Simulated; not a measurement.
Z-matrix (Å, degrees):
```
Si
F 1 1.616
C 1 1.854 2 104.6
N 1 1.697 2 113.3 3 -121.6
H 1 1.482 2 105.9 3 121.0
Si 3 1.858 1 114.8 2 -72.9
H 3 1.095 1 108.7 2 48.8
H 3 1.095 1 109.1 2 165.2
H 4 1.009 1 119.6 2 62.8
H 4 1.006 1 121.1 2 -85.5
N 6 1.706 3 109.1 1 22.6
F 6 1.607 3 107.9 1 146.4
H 6 1.481 3 113.9 1 -97.3
H 11 1.009 6 120.1 3 41.2
H 11 1.008 6 120.6 3 -172.8
```

Total charge 0; spin multiplicity 1.

Question: List the r2SCAN/def2-TZVPP orbital energies in eV. (Best estimate.)

Answer: Computed: Occupied: -1791.82, -1791.75, -665.69, -665.65, -385.06, -384.88, -272.64, -142.11, -142.04, -97.01, -96.96, -96.96, -96.94, -96.89, -96.87, -30.79, -30.76, -22.54, -22.32, -18.40, -13.85, -13.47, -12.99, -12.70, -11.73, -11.59, -11.02, -10.78, -10.69, -10.51, -10.12, -9.24, -8.98, -8.71, -7.64, -7.05, -6.72. Lowest empty: 0.43, 0.78, 1.16, 1.26, 1.47, 1.77, 2.18, 2.62.
